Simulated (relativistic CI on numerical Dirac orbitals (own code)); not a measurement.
**Electric-dipole lines of Og¹⁰⁴⁺**

Calculated at this level of theory: Dirac-Coulomb-Breit CI, KLI orbitals optimised for each configuration, QED by a radiative potential, unscaled Slater integrals (own radial code, finite nucleus).

CI space (outside the closed core [Ne]): 3s2 3p2, 3s2 3p 3d, 3s 3p3, 3s2 3d2, 3p4, 3s 3p2 3d, 3p2 3d2, 3s 3p 3d2, 3p3 3d, 3s2 3d 4s, 3s2 3p 4s, 3s2 3d 4p, 3s2 3p 4p, 3s 3p 3d 4s, 3s2 3p 4d, 3s2 3p 4f. Levels of other configurations are missing.

| λ vac (nm) | Lower | Upper | A (s⁻¹) | E lower (10³ cm⁻¹) | E upper (10³ cm⁻¹) |
| --- | --- | --- | --- | --- | --- |
| 0.14226 | 3s2 3p2 3P_1 [2] | 3s2 3p 4d 3P°_2 [130] | 7.78e+14 | 32880 | 103177 |
| 0.14246 | 3s2 3p2 1D_2 [3] | 3s2 3p 4d 3F°_3 [131] | 8.59e+14 | 32981 | 103178 |
| 0.14728 | 3s2 3p 3d 3F°_2 [6] | 3s2 3p 4f 3G_3 [132] | 1.83e+15 | 36052 | 103947 |
| 0.14883 | 3s2 3p 3d 3D°_1 [7] | 3s2 3p 4f 3F_2 [133] | 1.30e+15 | 36860 | 104050 |
| 0.15855 | 3s2 3p 3d 3P°_2 [10] | 3s2 3p 4f 3D_3 [138] | 1.72e+15 | 41934 | 105004 |
| 0.15861 | 3s2 3p 3d 3F°_3 [11] | 3s 3p2 3d 3F_4 [141] | 8.40e+14 | 41981 | 105029 |
| 0.15863 | 3s2 3p 3d 3F°_3 [11] | 3s2 3p 4f 3G_4 [140] | 9.87e+14 | 41981 | 105020 |
| 0.26862 | 3s2 3p 3d 3F°_2 [6] | 3s2 3d2 3F_2 [42] | 2.92e+14 | 36052 | 73278 |
| 0.27130 | 3s2 3p2 3P_0 [1] | 3s2 3p 3d 3D°_1 [7] | 6.17e+14 | 0 | 36860 |
| 0.27136 | 3s 3p2 3d 3D_2 [9] | 3s 3p 3d2 3D°_2 [57] | 5.58e+14 | 38921 | 75772 |
| 0.27145 | 3s2 3p2 3P_1 [2] | 3s2 3p 3d 3P°_1 [24] | 5.04e+14 | 32880 | 69720 |
| 0.27151 | 3s2 3p2 3P_1 [2] | 3s2 3p 3d 3D°_2 [23] | 1.86e+14 | 32880 | 69712 |
| 0.27153 | 3s2 3p 3d 3P°_2 [10] | 3s2 3d2 3P_2 [78] | 3.97e+14 | 41934 | 78763 |
| 0.27189 | 3s 3p3 1P°_1 [5] | 3s 3p2 3d 3D_1 [40] | 5.98e+14 | 35871 | 72650 |
| 0.27198 | 3s2 3p 3d 3F°_3 [11] | 3s2 3d2 1G_4 [77] | 4.41e+14 | 41981 | 78749 |
| 0.27216 | 3s 3p2 3d 3D_3 [12] | 3s 3p 3d2 3F°_4 [96] | 4.80e+14 | 44598 | 81341 |
| 0.27225 | 3s2 3p2 1D_2 [3] | 3s2 3p 3d 3D°_2 [23] | 4.76e+14 | 32981 | 69712 |
| 0.27233 | 3s 3p3 3P°_2 [4] | 3s 3p2 3d 3D_2 [38] | 4.08e+14 | 35526 | 72246 |
| 0.27253 | 3s 3p2 3d 3D_2 [13] | 3s 3p 3d2 3G°_3 [98] | 3.85e+14 | 44842 | 81534 |
| 0.27259 | 3s 3p2 3d 3D_2 [13] | 3s 3p 3d2 3D°_2 [97] | 3.95e+14 | 44842 | 81526 |
| 0.27289 | 3s2 3p 3d 3F°_3 [11] | 3s2 3d2 3F_3 [76] | 3.33e+14 | 41981 | 78625 |
| 0.27295 | 3s 3p2 3d 3D_3 [12] | 3s 3p 3d2 5D°_3 [94] | 3.86e+14 | 44598 | 81234 |
| 0.27297 | 3s 3p3 3P°_2 [4] | 3s 3p2 3d 3D_3 [36] | 1.83e+14 | 35526 | 72160 |
| 0.27335 | 3s2 3p2 1D_2 [3] | 3s2 3p 3d 3F°_3 [22] | 2.76e+14 | 32981 | 69564 |
| 0.27458 | 3s2 3p 3d 3D°_1 [7] | 3s2 3d2 3F_2 [42] | 6.46e+14 | 36860 | 73278 |
| 0.27657 | 3s 3p2 3d 3D_2 [9] | 3s 3p 3d2 3G°_3 [51] | 2.91e+14 | 38921 | 75078 |
| 0.27694 | 3s2 3p2 1D_2 [3] | 3s 3p3 3P°_1 [21] | 3.31e+14 | 32981 | 69091 |
| 0.27735 | 3s2 3p 3d 3F°_3 [22] | 3s 3p2 3d 3F_3 [143] | 4.45e+14 | 69564 | 105620 |
| 0.27794 | 3s2 3p 3d 3F°_2 [6] | 3s 3p2 3d 3G_3 [34] | 2.20e+14 | 36052 | 72030 |
| 0.27924 | 3s2 3d2 3F_2 [42] | 3s 3p 3d2 3G°_3 [166] | 7.21e+14 | 73278 | 109090 |

Terms are leading LS components. Brackets give the number of a level in order of energy, since labels repeat. The list gives strong lines, with weight on those to low levels, without lines whose two gauges differ by over a factor of 2.5, among the lowest 200 of 436 levels, so that lines to higher ones, which can be the strongest, are missing. Levels whose partners in the same complex of configurations lie outside the list can be far off, and so can their lines. Rates are taken at the computed energies, electric ones in the length gauge.

At this charge energies of transitions that change n are usually good to better than 1 %, and those within a shell (Δn = 0) to a few per cent.

(1) From the table, what is the radiative lifetime of 3s2 3d2 3F_2?

## Answers

(1) The listed rates from this level add up to about 9.39e+14 s⁻¹, 100 % of its decay; with all channels τ = 1.06e-15 s.

LS names give the leading component of a level, which can be under half, so a name can repeat, a term be missing and a line seem to break the LS rules.

Run time: the calculation behind this took 0.93 s on one thread (processor not recorded).
